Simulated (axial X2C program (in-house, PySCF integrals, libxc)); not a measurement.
ThBr⁻: from the spin-free to the two-component result

Calculated with an in-house all-electron X2C program for linear molecules (integrals from PySCF). Spin-free means the one-electron spin-free X2C Hamiltonian; two-component (2c) means X2C with spin–orbit coupling and atomic mean-field two-electron Coulomb and Gaunt terms, so the difference of the two also holds small scalar two-electron terms. Basis: Th dyall-v3z [15s17p12d8f5g], Br dyall-av3z [9s10p7d2f] (cores contracted in-house); Gaussian nuclei, density fitting, unrestricted open shells. Masses: Th 232.038 u, Br 78.918 u.

Spin-free state: M_S = 1, Λ = 0 (beyond evenly filled blocks: δ+α, δ-α); fragments Th + Br-.

```csv
level,Re (Å),ωe (cm⁻¹),De (eV),μ (D)
PBE0,2.778,179.2,2.230,2.28
PBE50,2.787,179.5,2.212,2.47
r2SCAN,2.789,178.7,2.284,2.83
```

Dipoles are positive if Br is the positive end and refer to the centre of mass.

Two-component determinant lowest at the distance of the search:

Ω = 2 (⟨Sz⟩ = -0.90, ⟨Lz⟩ = 2.90 at PBE0); fragments Th + Br-.

```json
{"level": "PBE0", "Re (Å)": "2.779", "ωe (cm⁻¹)": "178.1", "De (eV)": "2.199", "μ (D)": "1.57"}
{"level": "PBE50", "Re (Å)": "2.784", "ωe (cm⁻¹)": "178.0", "De (eV)": "2.177", "μ (D)": "1.75"}
{"level": "r2SCAN", "Re (Å)": "2.786", "ωe (cm⁻¹)": "179.3", "De (eV)": "n/a", "μ (D)": "1.95"}
```

**Question.** From the two tables, how do the constants change at the PBE0 level (2c against spin-free)?

**Answer.** At the PBE0 level Re rises by 0.001 Å and ωe decreases by 1.1 cm⁻¹; De changes by -0.031 eV. The two determinants differ in configuration, so these shifts compare two states and are not the spin–orbit effect on one state.

The state is a single determinant with fixed occupations, the lowest that a limited PBE0 search found. Dissociation energies refer to the lowest single-determinant-based atoms at the same level and basis. De is not given where an atomic determinant may have missed its ground term or J level, or where the truncated virtual space spoils (T). Density functionals use the spin component along the axis (collinear). Other states lie close and PBE0, whose exact exchange favours high spin, may order them wrongly; the determinant shown need not be the ground state. The nearest other spin-free determinant of the search, M_S = 1, Λ = 3, lies 0.19 eV up at the distance of the search. The functionals have no current-density term, which raises determinants with orbital currents, atoms included. With several unpaired electrons one determinant need not be a pure state. A state of lower Ω lies just above, and one determinant can place such states too high, so the state shown need not be the lowest. The search has Ω = 1 only 0.10 eV up. The highest occupied level of some functionals is positive through self-interaction error; at Hartree–Fock it is bound. The determinant is spin-polarised beyond a pure state at some levels (its spin-free form has ⟨S²⟩ too high), which makes Re and μ there less reliable.

Cost: 6 timed runs behind this (inputs of 2 atoms) took 41 s to 1.8 min of wall time each (median 52 s), on one thread of Arm Neoverse N1. The hosts were shared with other jobs.
